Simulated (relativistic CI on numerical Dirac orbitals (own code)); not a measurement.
Method of calculation: Dirac-Coulomb-Breit CI, orbitals from a KLI potential per configuration, model QED (radiative potential, 1s self-energy scaled to tabulated hydrogen-like ionisation energies up to Z = 110 and extrapolated), unscaled Slater integrals (own radial code, finite nucleus).

The strongest absorption lines from the ground level of an ion, among the configurations computed and to levels below about 1450 eV (vacuum wavelength in nm, gf): 1.3397 (0.18), 1.5869 (0.001), 2.3945 (3.5), 2.7254 (1.5).

Problem. Which ion is it?
A. Mc49+
B. Mc51+
C. Mc53+
D. Rg47+

Solution. B. Mc51+ has 64 electrons and the ground level 4f14.5s2.5p2 3P_0; the strongest line goes to 4f14.5s2.5p.5d 3D°_1. The pattern of lines fixes the number of electrons, and along that sequence the line energies rise steadily with the charge (about as its square where n changes within one kind of shell, about linearly where n is kept but much faster in heavy ions where fine structure, which grows about as Z⁴, sets the gap, and irregularly where shells cross), which fixes Z. Configurations outside the model, such as inner-shell arrays, can give stronger lines. At this charge energies of transitions that change n are usually good to better than 1 %, and those within a shell (Δn = 0) to a few per cent.

LS names give the leading component of a level, which can be under half, so a name can repeat, a term be missing and a line seem to break the LS rules.

Timing: the calculation behind this took 2 s of wall time on one thread (processor not recorded).
